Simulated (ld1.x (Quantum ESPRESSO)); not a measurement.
# Pseudopotential generation for niobium: PAW, PW91, scalar-relativistic.

* Element: Nb
* Generator: ld1.x (Quantum ESPRESSO) 7.5
* Type: PAW
* Functional: PW91
* Relativity: scalar-relativistic
* Frozen core: [Ar] 3d10
* Valence charge: 13
* Reference configuration: 4s2 4p6 4d2 5s0 5p0 (charge +3)
* Partial waves: 4s (bound): rcut 1.45, rcutus 1.70 bohr; 5s (bound, empty): rcut 1.45, rcutus 1.70 bohr; 4p (bound): rcut 1.65, rcutus 1.85 bohr; 5p (bound, empty): rcut 1.65, rcutus 1.85 bohr; 4d (bound): rcut 1.80, rcutus 2.35 bohr; 4d channel at -1.9 Ry: rcut 1.80, rcutus 2.35 bohr
* Local potential: all-electron potential smoothed inside 2.00 bohr (lloc = -1)
* Core correction: Bessel-smoothed model core inside 1.20 bohr
* Augmentation charge: PSQ, inside the norm-conserving radii

All-electron outer shells of the reference configuration (PW91, scalar-relativistic, ld1.x):

```json
{"shell": "3d", "level (eV)": "-227.88", "outermost node (bohr)": "–", "outermost maximum (bohr)": "0.33"}
{"shell": "4s", "level (eV)": "-89.03", "outermost node (bohr)": "0.53", "outermost maximum (bohr)": "1.02"}
{"shell": "4p", "level (eV)": "-64.71", "outermost node (bohr)": "0.54", "outermost maximum (bohr)": "1.12"}
{"shell": "4d", "level (eV)": "-30.66", "outermost node (bohr)": "0.55", "outermost maximum (bohr)": "1.40"}
{"shell": "5s", "level (eV)": "-25.69", "outermost node (bohr)": "1.36", "outermost maximum (bohr)": "2.58"}
{"shell": "5p", "level (eV)": "-20.07", "outermost node (bohr)": "1.53", "outermost maximum (bohr)": "3.00"}
```

(1) Is a potential produced?

Answers

(1) No. ld1.x (Quantum ESPRESSO) 7.5 stopped with "new_paw_hamiltonian: negative rho": the spherical valence density built from the smooth waves and the augmentation charge turned negative at some radius.

Cost: the run behind this lasted 0.16 s of wall time on one thread (processor not recorded).
